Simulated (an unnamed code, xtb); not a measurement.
Relative energy of two isomers of C3H4AlF

Structure X: `CC#[C][AlH][F]`, a singlet. Structure Y: `[F][Al]1[CH]=C[CH2]1`, a singlet. Both are isolated molecules in the gas phase, relaxed with r2SCAN-D4/def2-SVP.

X (Å):

| atom | x (Å) | y (Å) | z (Å) |
| --- | --- | --- | --- |
| C | -0.3171 | 0.3605 | -1.8132 |
| C | -0.4100 | 1.3294 | -0.7391 |
| C | -0.4946 | 2.1514 | 0.1707 |
| Al | -0.5810 | 3.4085 | 1.5780 |
| F | -2.0361 | 4.1582 | 1.8921 |
| H | -0.9301 | -0.5288 | -1.5935 |
| H | -0.6784 | 0.7888 | -2.7623 |
| H | 0.7223 | 0.0270 | -1.9641 |
| H | 0.6352 | 3.8083 | 2.4915 |

Y (Å):

```xyz
9

C    -1.4712    1.1522    0.3933
C    -0.1586    1.4909    0.5238
C     0.4951    2.1564   -0.6864
Al   -1.3218    1.8813   -1.3646
F    -2.2300    2.1445   -2.7327
H    -2.0416    0.6718    1.1919
H     0.4299    1.3081    1.4409
H     0.8712    3.1706   -0.4660
H     1.3445    1.5763   -1.0873
```

Runs give these differences E(Y) − E(X): GFN2-xTB +0.427 eV; HF/STO-3G +0.245 eV (at GFN2-xTB geometries); r2SCAN-D4/def2-SVP//GFN2-xTB −0.345 eV.

Q: Which of the two would you expect CCSD(T)/def2-SVP + ΔMP2/def2-TZVPP electronic energies to favour?

A: Structure Y; the calculation gives E(Y) − E(X) = −0.186 eV.

The same difference at several levels:

| level | geometry | E(Y) − E(X) (eV) | departure from the last row (eV) | job, with rough time for the two |
| --- | --- | --- | --- | --- |
| GFN2-xTB | GFN2-xTB | +0.427 | +0.613 | optimisation |
| HF/STO-3G | GFN2-xTB | +0.245 | +0.431 | single point, 0.3 s |
| r2SCAN-D4/def2-SVP//GFN2-xTB | GFN2-xTB | −0.345 | −0.159 | single point, 3.5 s |
| r2SCAN-D4/def2-SVP | r2SCAN-D4/def2-SVP | −0.368 | −0.182 | optimisation, 38 s |
| HF/def2-SVP | r2SCAN-D4/def2-SVP | +0.090 | +0.276 | part of the CCSD(T) run |
| MP2/def2-SVP | r2SCAN-D4/def2-SVP | −0.135 | +0.051 | part of the CCSD(T) run |
| CCSD(T)/def2-SVP | r2SCAN-D4/def2-SVP | −0.160 | +0.026 | single point |
| CCSD(T)/def2-SVP + ΔMP2/def2-TZVPP | r2SCAN-D4/def2-SVP | −0.186 |  | single point, 20 s |

As drawn, Y has 1 C–Al, 1 C=C, 1 C–H in place of 1 C≡C, 1 Al–H. Structure X has no ring, Y a 4-membered ring.

GFN2-xTB, HF/STO-3G, HF/def2-SVP put the two in the other order. The largest departure from CCSD(T)/def2-SVP + ΔMP2/def2-TZVPP is that of GFN2-xTB, 0.613 eV. The last row adds to CCSD(T) the change of the MP2 difference between the two basis sets, here −0.026 eV.

With harmonic frequencies from r2SCAN-D4/def2-SVP (ideal gas, rigid rotor, one conformer each, 298.15 K, 1 atm): on the last row, ΔE + ΔZPE = −0.073 eV. A mode under 50 cm⁻¹ makes harmonic enthalpies and free energies unreliable, so none is given.

The correlated steps freeze 9 core orbitals. Run with the unnamed code, xtb 6.7.1; the last row on 2 threads of Intel(R) Xeon(R) Platinum 8375C CPU @ 2.90GHz (Ice Lake) on a shared host.
